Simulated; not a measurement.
Results of a calculation; reference values are marked as such.
Rb, 37 electrons, occupied as [Kr] 5s1 (the NIST ground configuration). Level of theory: Dirac Kohn-Sham, PBEsol, spin-unpolarised, spherical densities, finite nucleus; Fermi nuclear charge, rms radius 4.2036 fm (a radial shooting solver on a logarithmic mesh with Libxc functionals).

Normalised radial functions P(r) = r R(r) (large component), r in bohr:

```
   r/bohr * 3p3/2, o 3d3/2, + 4p1/2 (the largest magnitude, 1.5, reaches the edge; | marks zero, & curves that meet)
 0.003863                             &
 0.005235                             &
 0.007095                             &
 0.009539                             &*
  0.01293                             o&
  0.01738                             o+*
  0.02356                             o+  *
  0.03167                             o +   *
  0.04292                             |o +     *
  0.05771                             | o +       *
  0.07821                             |  o +        *
    0.106                             |   + o       *
   0.1425                             |  +      &
   0.1931                            +*               o
   0.2597                *       +    |                    o
   0.3519     *                +      |                        o
   0.4731  *                    +     |                       o
   0.6412        *                    +                  o
   0.8621                 *           |       +   o
    1.168                         *   |     o       +
    1.583                            *| o            +
    2.129                             &          +
    2.885                             &     +
    3.879                             & +
    5.257                             &+
    7.068                             &
    9.579                             &
    12.88                             &
    17.45                             &
```

3p3/2: eigenvalue -221.61 eV, 1 radial node at r = 0.195 bohr, <r> = 0.522 bohr, 90 % of the charge inside 0.795 bohr. 3d3/2: eigenvalue -104.86 eV, 0 radial nodes, <r> = 0.523 bohr, 90 % of the charge inside 0.853 bohr. 4p1/2: eigenvalue -16.575 eV, 2 radial nodes at r = 0.184, 0.632 bohr, <r> = 1.70 bohr, 90 % of the charge inside 2.58 bohr.

Timing: the run behind this needed 0.12 s of wall time on one thread (processor not recorded).
